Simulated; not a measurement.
Values are calculated unless marked as measured or tabulated.
All-electron atom: Ce+ in [Xe] 4f1 5d2. Level of theory: scalar-relativistic Kohn-Sham, SCAN, spin-polarised, spherical densities, finite nucleus; open shells are filled with parallel spins first (spin-orbit coupling, left out, can overturn this in heavy ions); meta-GGA in the generalised Kohn-Sham scheme; Fermi nuclear charge, rms radius 4.8771 fm (a radial shooting solver on a logarithmic mesh with Libxc functionals).

Unscreened Slater integrals over Kohn-Sham orbitals (cm^-1). They are taken over the spin-up orbitals.

\begin{tabular}{lr}
integral & value \\ \hline
F0(5d,5d) & 71082 \\
F2(5d,5d) & 36316 \\
F4(5d,5d) & 23726 \\
F0(5d,4f) & 90616 \\
F2(5d,4f) & 24760 \\
F4(5d,4f) & 12695 \\
G1(5d,4f) & 14917 \\
G3(5d,4f) & 11005 \\
G5(5d,4f) & 8138.5 \\
F0(5d,5p) & 84425 \\
F2(5d,5p) & 38945 \\
G1(5d,5p) & 44251 \\
G3(5d,5p) & 27160 \\
F0(5d,5s) & 87331 \\
G2(5d,5s) & 27045 \\
F0(4f,4f) & 183610 \\
F2(4f,4f) & 84289 \\
F4(4f,4f) & 52322 \\
F6(4f,4f) & 37486 \\
F0(4f,5p) & 129240 \\
F2(4f,5p) & 48718 \\
G2(4f,5p) & 29397 \\
G4(4f,5p) & 21906 \\
F0(4f,5s) & 143990 \\
G3(4f,5s) & 32197 \\
F0(5p,5p) & 111220 \\
F2(5p,5p) & 59864 \\
F0(5p,5s) & 118920 \\
G1(5p,5s) & 79549 \\
F0(5s,5s) & 128950 \\
\end{tabular}

Derived for the open shells (J is the average intra-shell exchange parameter used in DFT+U). 4f: F4/F2 = 0.621, F6/F2 = 0.445, J = (286 F2 + 195 F4 + 250 F6)/6435 = 6788 cm^-1. 5d: Racah B = F2/49 - 5 F4/441 = 472.1 cm^-1, C = 35 F4/441 = 1883 cm^-1, C/B = 3.99, F4/F2 = 0.653, J = (F2 + F4)/14 = 4289 cm^-1.

Time and hardware: the run behind this took 0.36 s (wall time) on one thread (processor not recorded).
